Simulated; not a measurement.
trans-MnCl2(en)2 (C₄H₁₆Cl₂MnN₄). Total charge 0; sextet. Geometry PBE-D4/def2-SVP, basis def2-TZVP.

Cartesian coordinates in Å:
```
C -1.634 -1.325 -2.252
C -2.674 -0.571 -1.418
C 1.690 0.825 2.439
C 2.611 1.071 1.240
Cl -0.281 2.274 -0.851
Cl 0.294 -2.276 0.836
Mn 0.006 -0.001 -0.007
N -0.337 -0.642 -2.194
N -2.247 -0.490 -0.017
N 0.285 0.999 2.052
N 2.302 0.133 0.155
H -0.368 0.295 -2.628
H 0.398 -1.198 -2.647
H -2.028 -1.448 -3.288
H -1.488 -2.340 -1.824
H -2.760 0.471 -1.795
H -3.666 -1.062 -1.555
H -2.197 -1.418 0.432
H -2.871 0.116 0.529
H 0.073 1.970 1.773
H -0.348 0.719 2.810
H 2.008 1.490 3.276
H 1.808 -0.226 2.781
H 2.433 2.096 0.847
H 3.670 1.021 1.587
H 2.496 -0.847 0.417
H 2.827 0.364 -0.697
```

```tsv
run	HOMO (eV)	LUMO (eV)
A	-3.07	-1.36
B	-3.75	-0.57
C	-3.25	-1.33
D	-5.19	0.37
```

Single mean-field runs in def2-TZVP are fitted with def2-universal-jkfit.

HOMO and LUMO are taken over both spins.

Problem. The runs used BLYP, PBE, PBE0, r2SCAN. Estimate which is which.

Solution. A BLYP (0 % exact exchange); B r2SCAN (0 % exact exchange); C PBE (0 % exact exchange); D PBE0 (25 % exact exchange). Exact exchange lowers occupied and raises empty levels; among semilocal functionals meta-GGAs tend to open the gap a little, and such runs are hard to tell apart. The gap grows from 1.71 eV (BLYP) to 5.56 eV (PBE0).

Timing: 4 timed runs behind this (inputs of 27 atoms) took 8 to 11 s of wall time each, on one NVIDIA H100 GPU, with 2 threads of AMD EPYC 7R13. Of these: PBE-D4/def2-TZVP single point, 11 s. Launch command: `dft run in.yaml --threads 2 --pin off --events-out ev --progress --plain --max-ram 32768MiB --backend cuda --devices 0, --max-vram 18GiB`. The hosts and some GPUs were shared, and the program was a development build.
